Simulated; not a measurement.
Results of a calculation; reference values are marked as such.
Ag V, 43 electrons, occupied as [Kr] 4d7 (the NIST ground configuration). Level of theory: scalar-relativistic Kohn-Sham, exchange-only PBE, spin-polarised, spherical densities, point nucleus; open shells are filled with parallel spins first (spin-orbit coupling, left out, can overturn this in heavy ions) (a radial shooting solver on a logarithmic mesh with Libxc functionals).

Unscreened Slater integrals over Kohn-Sham orbitals (hartree). They are taken over the spin-up orbitals.

integral,value
"F0(4d,4d)",0.75249
"F2(4d,4d)",0.38119
"F4(4d,4d)",0.25160
"F0(4d,4p)",0.82378
"F2(4d,4p)",0.41437
"G1(4d,4p)",0.52413
"G3(4d,4p)",0.32269
"F0(4d,4s)",0.84890
"G2(4d,4s)",0.39097
"F0(4p,4p)",0.92024
"F2(4p,4p)",0.48426
"F0(4p,4s)",0.95597
"G1(4p,4s)",0.65051
"F0(4s,4s)",0.99687

Derived for the open shells (J is the average intra-shell exchange parameter used in DFT+U). 4d: Racah B = F2/49 - 5 F4/441 = 0.004927 hartree, C = 35 F4/441 = 0.01997 hartree, C/B = 4.05, F4/F2 = 0.660, J = (F2 + F4)/14 = 0.04520 hartree.

Time and hardware: the calculation behind this took 0.25 s of wall time on one thread (processor not recorded).
